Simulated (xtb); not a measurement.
H₅Si₂, charge +1, singlet, from a rough starting geometry (a state made from the parent by changing its charge); xtb with GFN2-xTB.

xtb was given this input:
```
$ xtb mol.xyz --gfn 2 --chrg 1 --opt vtight --json

# file mol.xyz
7

Si     1.24713151    -0.14621325     0.02452635
Si    -1.09640224     0.14277835    -0.02926029
H      2.23983271     0.97006002    -0.03785775
H      2.08413308    -1.30678586     0.09222675
H     -1.51978365    -0.38369627     1.28229246
H     -1.33176131     1.56075778    -0.19707191
H     -1.60573844    -0.70892946    -1.13559943
```

It wrote (shortened):

```
   ID    Z sym.   atoms
    1   14 Si     1, 2
    2    1 H      3-7

           -------------------------------------------------
          |                Calculation Setup                |
           -------------------------------------------------

           -------------------------------------------------
          |                 G F N 2 - x T B                 |
           -------------------------------------------------

          ...................................................
          :                      SETUP                      :
          :.................................................:
          :  # basis functions                  25          :
          :  # atomic orbitals                  23          :
          :  # shells                           11          :
          :  # electrons                        12          :
          :  max. iterations                   250          :
          :  Hamiltonian                  GFN2-xTB          :
          :  restarted?                      false          :
          :  GBSA solvation                  false          :
          :  PC potential                    false          :
          :  electronic temp.          300.0000000     K    :
          :  accuracy                    1.0000000          :
          :  -> integral cutoff          0.2500000E+02      :
          :  -> integral neglect         0.1000000E-07      :
          :  -> SCF convergence          0.1000000E-05 Eh   :
          :  -> wf. convergence          0.1000000E-03 e    :
          :  Broyden damping             0.4000000          :
          :  net charge                          1          :
          :  unpaired electrons                  0          :
          ...................................................

 iter      E             dE          RMSdq      gap      omega  full diag
   1     -5.5374737 -0.553747E+01  0.137E+01    2.91       0.0  T
   2     -5.6029982 -0.655244E-01  0.106E+01    2.48       1.0  T
   3     -5.6035822 -0.583975E-03  0.287E+00    2.56       1.0  T
   4     -5.6063462 -0.276404E-02  0.846E-01    2.73       1.0  T
   5     -5.6066753 -0.329129E-03  0.302E-01    2.77       1.0  T
   6     -5.6066686  0.674300E-05  0.243E-01    2.75       1.0  T
   7     -5.6066890 -0.204564E-04  0.115E-01    2.79       1.0  T
   8     -5.6067011 -0.120829E-04  0.388E-02    2.77       1.0  T
   9     -5.6067027 -0.153323E-05  0.145E-02    2.78       2.6  T
[...]
         :: total energy              -5.556108572399 Eh    ::
 * total energy  :    -5.5561086 Eh     change       -0.3055423E-09 Eh
 * total energy  :    -5.5567938 Eh     change       -0.6851934E-03 Eh
 * total energy  :    -5.5566134 Eh     change        0.1803523E-03 Eh
 * total energy  :    -5.5573947 Eh     change       -0.7812686E-03 Eh
 * total energy  :    -5.5573951 Eh     change       -0.4516454E-06 Eh
 * total energy  :    -5.5574063 Eh     change       -0.1119560E-04 Eh
 * total energy  :    -5.5574066 Eh     change       -0.2261033E-06 Eh
 * total energy  :    -5.5574070 Eh     change       -0.4426751E-06 Eh
 * total energy  :    -5.5574070 Eh     change       -0.4671371E-07 Eh
   *** GEOMETRY OPTIMIZATION CONVERGED AFTER 9 ITERATIONS ***
         :: total energy              -5.557407045122 Eh    ::
[...]
             Fermi-level           -0.5428339 Eh          -14.7713 eV

     #   Z          covCN         q      C6AA      α(0)
     1  14 Si       2.748     0.502   174.607    29.018
     2  14 Si       3.667     0.439    98.905    19.059
     3   1 H        0.917     0.042     2.420     2.433
     4   1 H        0.917     0.046     2.372     2.409
     5   1 H        0.918    -0.012     3.283     2.834
     6   1 H        0.917    -0.005     3.152     2.777
     7   1 H        0.918    -0.011     3.261     2.824

 Mol. C6AA /au·bohr⁶  :        987.335765
 Mol. C8AA /au·bohr⁸  :      50319.465777
 Mol. α(0) /au        :         61.354124

Wiberg/Mayer (AO) data.
largest (>0.10) Wiberg bond orders for each atom

 ---------------------------------------------------------------------------
     #   Z sym  total        # sym  WBO       # sym  WBO       # sym  WBO
 ---------------------------------------------------------------------------
     1  14 Si   2.878 --     3 H    0.917     4 H    0.917     2 Si   0.863
     2  14 Si   3.564 --     5 H    0.873     7 H    0.872     6 H    0.864
                             1 Si   0.863
     3   1 H    0.998 --     1 Si   0.917
     4   1 H    0.998 --     1 Si   0.917
     5   1 H    1.000 --     2 Si   0.873
     6   1 H    1.000 --     2 Si   0.864
     7   1 H    1.000 --     2 Si   0.872
 ---------------------------------------------------------------------------

Topologies differ in total number of bonds
Writing topology from bond orders to xtbtopo.mol

molecular dipole:
                 x           y           z       tot (Debye)
 q only:        0.715      -0.028      -0.001
   full:        0.618      -0.025       0.000       1.572
molecular quadrupole (traceless):
                xx          xy          yy          xz          yz          zz
 q only:        5.893      -0.903      -2.554       0.085      -0.052      -3.339
  q+dip:        6.481      -0.945      -2.082       0.096      -0.148      -4.399
   full:        4.554      -0.775      -3.104       0.055       0.104      -1.450

optimized geometry written to: xtbopt.xyz

           -------------------------------------------------
          | TOTAL ENERGY               -5.557407045122 Eh   |
          | GRADIENT NORM               0.000029423466 Eh/α |
          | HOMO-LUMO GAP               2.778562822033 eV   |
           -------------------------------------------------

normal termination of xtb
```
